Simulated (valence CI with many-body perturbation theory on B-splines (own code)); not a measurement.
The numbers below are computed, except where a source is named.
Sg LXXV: magnetic and hyperfine properties of the levels

Level of theory: configuration interaction combined with many-body perturbation theory (CI+MBPT): four valence electrons over a frozen Dirac-Fock core [Ar] 3d10, a basis of 11 s, 11 p, 10 d, 8 f, 5 g, 2 h functions for each j, with the one-electron correlation potential Σ1, the two-electron term Σ2, the three-electron term Σ3, Breit, model QED; selected CI, second order for the rest, scaled by the run's own slope (own B-spline code, finite nucleus).

The last digits are not significant, and no measured levels were compared; by estimate large intervals hold to a few tenths of a per cent, small ones and those within an open d or f shell to about a per cent. Among the levels kept, up to 590 cm⁻¹ of a level comes from second order outside the variational space, and about a tenth of that is noise between levels of different J, which matters for small intervals.

A/g_I is the dipole constant over the nuclear g factor μ/I (μ in nuclear magnetons, uniformly magnetised nucleus), B/Q the quadrupole constant per barn. Both hold the static response of the core; the bare values leave it out. Large factors of s and p1/2 electrons are usually good to 5 to 10 %; those of open d and f shells near neutrality can be off by tens of per cent, and small factors of p3/2, d and f electrons come from cancelling terms and can be off by a factor of two or in sign, in half-filled shells by more. B is blank for J = 1/2, where it vanishes, and for nearly pure S terms. Energies count from the lowest level. Levels with J = 0 are left out.

Levels are named by their leading jj configuration (3d3/2^4 stands for four electrons in 3d with j = 3/2), which in mixed levels can hold well under half, so a name can repeat and another be missing. Letters in brackets count levels of one name in rising energy.

```
                         Level  E (eV)      g  A/g_I (MHz)  A/g_I bare  B/Q (MHz/b)  B/Q bare
        (4s^2 4p1/2 4p3/2) J=1   682.7  1.490     -1100000    -1080000       283000    277000
        (4s^2 4p1/2 4p3/2) J=2   689.4  1.156      1590000     1550000       545000    533000
        (4s 4p1/2^2 4p3/2) J=2   875.0  1.501      3650000     3560000       549000    537000
        (4s 4p1/2^2 4p3/2) J=1   898.0  1.117     -3080000    -3010000       303000    296000
        (4s^2 4p1/2 4d3/2) J=2   953.8  0.751      1500000     1470000       118000    117000
        (4s^2 4p1/2 4d3/2) J=1   986.7  0.841     -1350000    -1310000        60600     60000
        (4s^2 4p1/2 4d5/2) J=2  1100.5  1.280      -847000     -825000        78600     77100
        (4s^2 4p1/2 4d5/2) J=3  1102.7  1.100       975000      954000        86200     84600
        (4s 4p1/2^2 4d3/2) J=1  1148.2  0.469     -3330000    -3250000        53200     52700
        (4s 4p1/2^2 4d3/2) J=2  1155.3  1.105      3560000     3480000       104000    103000
        (4s 4p1/2^2 4d5/2) J=3  1290.5  1.329      2330000     2280000        85900     84100
        (4s 4p1/2^2 4d5/2) J=2  1304.0  1.039     -2240000    -2180000        69500     68300
            (4s^2 4p3/2^2) J=2  1376.6  1.294       178000      170000        15300     14800
        (4s^2 4p1/2 4f5/2) J=3  1387.0  0.813       955000      936000        32000     28600
        (4s^2 4p1/2 4f5/2) J=2  1399.5  0.900      -841000     -817000        24200     21700
        (4s^2 4p1/2 4f7/2) J=3  1435.2  1.193      -649000     -631000        21700     16800
        (4s^2 4p1/2 4f7/2) J=4  1435.8  1.073       715000      700000        19700     14200
    (4s 4p1/2 4p3/2^2) J=2 [a]  1548.5  1.546      2080000     2030000        66500     65000
        (4s 4p1/2 4p3/2^2) J=3  1563.4  1.304      3340000     3250000         4370      4270
        (4s 4p1/2^2 4f5/2) J=2  1580.2  0.748     -1730000    -1680000        -2930     -4640
        (4s 4p1/2^2 4f5/2) J=3  1586.2  1.063      2360000     2310000        20000     17000
    (4s 4p1/2 4p3/2^2) J=1 [a]  1587.1  1.302      3250000     3170000      -387000   -378000
    (4s 4p1/2 4p3/2^2) J=2 [b]  1590.3  0.986      -476000     -465000       -19800    -19900
    (4s 4p1/2 4p3/2^2) J=1 [b]  1591.0  1.329      1920000     1870000       323000    316000
        (4s 4p1/2^2 4f7/2) J=4  1626.9  1.245      1760000     1720000         7810      2560
        (4s 4p1/2^2 4f7/2) J=3  1633.5  1.012     -1690000    -1650000         6980      2330
        (4s^2 4p3/2 4d3/2) J=2  1664.4  1.050       105000      102000       -14100    -13800
        (4s^2 4p3/2 4d3/2) J=3  1666.3  1.068       213000      208000       654000    641000
        (4s^2 4p3/2 4d3/2) J=1  1667.7  1.084       238000      233000      -269000   -263000
        (4s^2 4p3/2 4d5/2) J=4  1776.6  1.238       121000      118000       675000    660000
         (4p1/2^2 4p3/2^2) J=2  1778.7  1.303       360000      347000        25600     25000
        (4s^2 4p3/2 4d5/2) J=2  1786.4  1.214        74200       73800      -372000   -364000
        (4s^2 4p3/2 4d5/2) J=3  1804.4  1.213       131000      128000       -50100    -48600
        (4s^2 4p3/2 4d5/2) J=1  1810.5  1.072       -55100      -47800        87700     85900
(4s 4p1/2 4p3/2 4d3/2) J=1 [a]  1815.2  1.102      1220000     1180000      -261000   -255000
```

The calculation behind this took 2.6 min of wall time on one thread of Arm Neoverse V1. The host was shared with other jobs, which can slow a run.
